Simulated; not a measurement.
Reactions of C$_{5}$H$_{11}$NSi (`C=CCN([SiH3])C=C`).

Isolated molecules relaxed with PBE0-D4/def2-TZVP; ΔE leaves out vibrations. CBS: MP2 limit from def2 TZ/QZ plus the TZ coupled-cluster correction, frozen cores. This one scheme is used for every species, atoms too. DFT in def2-TZVPP. Open shells (•) are unrestricted, without spin–orbit coupling. Spin–orbit coupling would lower the free atoms: a little for C, Si. def2 core potentials past Kr. For Se, Te outer-core shells are correlated without core-valence functions, so the limit isn't a true one: a few kJ/mol of doubt a bond, and 10 to 20 or more in all where bonds break to atoms. Scalar relativity is left out up to krypton. Each species was taken in one conformer, which may not be the lowest.

| reaction | HF/CBS(def2) (kJ/mol) | ωB97M-V (kJ/mol) | r2SCAN-D4 (kJ/mol) |
| --- | --- | --- | --- |
| `C=CCN([SiH3])C=C` + `C=CC1CC1` → `C=CC1(C=C)CC1` + `C=CCN[SiH3]` | -2 | 2 | 10 |
| `C=CCN([SiH3])C=C` + `C[SiH2][TeH]` → `C=C[Te][SiH2]C` + `C=CN(C)[SiH3]` | 10 | 7 | 2 |
| `C=CCN([SiH3])C=C` + `N[SiH3]` → `C=CCN[SiH3]` + `C=CN[SiH3]` | -6 | 10 | 8 |
| `C=CCN([SiH3])C=C` + H₂ → `C=CN(C)[SiH3]` + `C=C` | -78 | -50 | -48 |
| `C=CCN([SiH3])C=C` → 5 C• + 11 H• + N• + Si• | 5215 | 7094 | 7080 |
| `C=CCN([SiH3])C=C` + `O[SiH2][SeH]` → `C=C[Se][SiH2]O` + `C=CN(C)[SiH3]` | 14 | 8 | 2 |
| `C=CCN([SiH3])C=C` + `O=CO` → `C=CCOC=O` + `C=CN[SiH3]` | -9 | 13 | 10 |
| `C=CCN([SiH3])C=C` + `CCN` → `C=CNCC` + `C=CCN[SiH3]` | -11 | 1 | -1 |

(1) Give the CCSD(T)/CBS values in the same order. (Best estimate.)

Largest T1 diagnostic: 0.016, for `O=CO`.

Results:

(1) The program gave: -2, 0, 12, -49, 7065, 7, 15, 5 kJ/mol.

Wall times of runs on species here (2 to 18 atoms): PBE0-D4/def2-TZVPP single point (17 runs), 0.05 to 7.5 s each on 2 to 4 threads, plus one NVIDIA H100 GPU for 4 of the runs; PBE0-D4/def2-TZVP vibrational analysis (13 runs), 0.15 s to 4.2 min each on 2 to 4 threads, plus one NVIDIA H100 GPU for 2 of the runs. They ran on various AMD EPYC, Arm Neoverse and Intel Xeon processors (where recorded). Some hosts and some GPUs were shared with other jobs. The program was a development build.
